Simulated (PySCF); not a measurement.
**[Mo(NCS)6]3-: what the settings change**

[Mo(NCS)6]3-: Mo(III) (d3), charge -3. The structure is a PBE0-D3(BJ)/def2-SVP, IEF-PCM water geometry optimised for multiplicity 4; coordination octahedral, point group C1, metal–donor distances 2.09 Å.

The d shell alone is too small an active space for [Mo(NCS)6]3- (an active orbital has only 0.65 squared overlap with the free ion's shell): its levels, fitted parameters, g values and moments show what this model gives and aren't sound predictions.

```
19

Mo    0.000    0.000    0.000
N     0.003    2.086    0.001
C     0.027    3.268    0.015
S     0.058    4.886    0.032
N     0.001   -2.086    0.002
C     0.003   -3.268    0.010
S     0.005   -4.887    0.019
N     0.002   -0.004    2.086
C     0.021   -0.038    3.267
S     0.046   -0.084    4.886
N     0.003   -0.003   -2.086
C     0.023    0.000   -3.268
S     0.049    0.004   -4.887
N     2.086    0.002   -0.003
C     3.267    0.016   -0.016
S     4.887    0.035   -0.034
N    -2.086    0.000   -0.002
C    -3.268   -0.008   -0.007
S    -4.887   -0.017   -0.015
```

Method (PySCF 2.14, density fitting): CASSCF(3,5) with orbitals averaged over all microstates of the shell, strongly contracted NEVPT2 on the averaged canonical orbitals; basis x2c-TZVPall on the metal, x2c-SVPall elsewhere; spin-free X2C; IEF-PCM water; spin-orbit coupling by state interaction with the mean-field operator over all roots.

Base run: NEVPT2 ground state 4A2g-like, next 2Eg-like at 10674, then 2Eg-like at 10675 cm⁻¹, 10Dq(CASSCF) 33342, B(CASSCF) 630, ζ 690 cm⁻¹, D -0.02 cm⁻¹, g 1.963 1.963 1.963, μeff(300 K) 3.81 μB.

Problem. What happens with orbitals averaged over the highest spin alone?

Solution. NEVPT2 ground state 4A2g-like, next 2Eg-like at 10872, then 2Eg-like at 10872 cm⁻¹, 10Dq(CASSCF) 33300, B(CASSCF) 650, ζ 704 cm⁻¹, D -0.01 cm⁻¹, g 1.961 1.961 1.961, μeff(300 K) 3.81 μB.

NEVPT2 on the d shell alone tends to put d–d bands too high for such charged or covalently bound ions.

Cost: of two timed runs behind this (inputs of 19 atoms), the shorter needed 3.5 min of wall time and the longer 4.7 min, on one thread of Intel Xeon Platinum 8488C. The hosts were shared with other jobs.
